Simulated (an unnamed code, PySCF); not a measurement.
In2(mu-NH2)2(Me)4 (C₄H₁₆In₂N₂), SMILES [CH3][In]([CH3])[NH2].[CH3][In]([CH3])[NH2] (of the two monomers; the molecule is their bridged dimer), neutral, multiplicity 1.

The structure is a stationary point at B3LYP-D3(BJ)/def2-SVP. The isomer is the one that the SMILES or the coordinates give; other isomers of the formula were not compared. The def2 effective core potentials stand for the cores of In; spin–orbit coupling is left out. One conformer was computed; it need not be the lowest.

Vertical ionisation energy (IE) and electron affinity (EA) in eV. Rows of orbital energies are one-electron estimates. Where ΔSCF, EOM or ADC give a negative EA the extra electron is unbound and the value depends on the basis.

```json
[
 {"level": "−ε(HOMO), −ε(LUMO), r2SCAN/def2-SVP (PySCF)", "IE": "5.80", "EA": "0.04"},
 {"level": "ΔSCF, PBE0/def2-SVPD (unnamed code), final states of multiplicity 2 and 2", "IE": "…", "EA": "…"}
]
```

Complete the blanks. (Estimate from the structure and the level; the computed values follow.)


- ΔSCF, PBE0/def2-SVPD (unnamed code), final states of multiplicity 2 and 2, IE: 8.41
- ΔSCF, PBE0/def2-SVPD (unnamed code), final states of multiplicity 2 and 2, EA: -0.44

What vertical singlet–triplet gap does ΔSCF give with PBE0/def2-SVPD (unnamed code)? (An estimate is asked for; the answer gives what the named calculation found.)

5.34 eV (triplet above singlet where positive).
